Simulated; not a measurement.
Geometry (Å), basis def2-QZVPPD:
```xyz
2

Mn     0.00000     0.00000    -1.40629
Br     0.00000     0.00000     1.00449
```

Output of a run of the program:

```
Functional definition: HF
integrals: 0.21 GiB planned
530 factors; integrals over basis functions are off by at most 1.3e0 eV
623 factors; integrals over basis functions are off by at most 1.3e1 eV
mean field: 0.76 GiB planned
mean field evaluation 1: about -101289.8083 eV, gradient 1.3e1 eV
mean field evaluation 2: about -101291.6869 eV, gradient 5.3e0 eV
mean field evaluation 4: about -101292.2038 eV, gradient 1.0e0 eV
mean field evaluation 8: about -101292.2328 eV, gradient 2.7e-6 eV
mean field -101292.23275999 eV, -3722.4208955882 hartree, gradient 2.7e-6 eV, S^2 12.004567; 0 other end points of the search recorded, 0 dependent functions left out
23 core orbitals not correlated
reference -101292.23275999 eV, -3722.4208955882 hartree; 10, 4 occupied and 165, 171 virtual orbitals, 623 factors
second order -8.01093636 eV of doubles, -0.00000000 eV of singles
Total energy: -101300.24369635 eV, -3722.7152920694 hartree
```

Q: Write an input that produces this run.

A: One answer among several that fit: 
Input:
```yaml
crystal:
  periodic: [false, false, false]
  atoms:
    - {symbol: Mn, position_ang: [-0.00000000, -0.00000000, -1.40628783]}
    - {symbol: Br, position_ang: [0.00000000, 0.00000000, 1.00449130]}
basis:
  gaussian:
    orbitals: def2-QZVPPD.json
    fitting: {mean_field: def2-universal-jkfit, correlation: def2-QZVPPD-RIFIT.json}
magnetization: {spin_polarized: true, initial_magnetization: 6}
correlation: {method: mp2, electrons: outside_noble_gas}
```
A basis named .json is the Basis Set Exchange file of that set.

The spin state was set by rule; other spins were not relaxed.
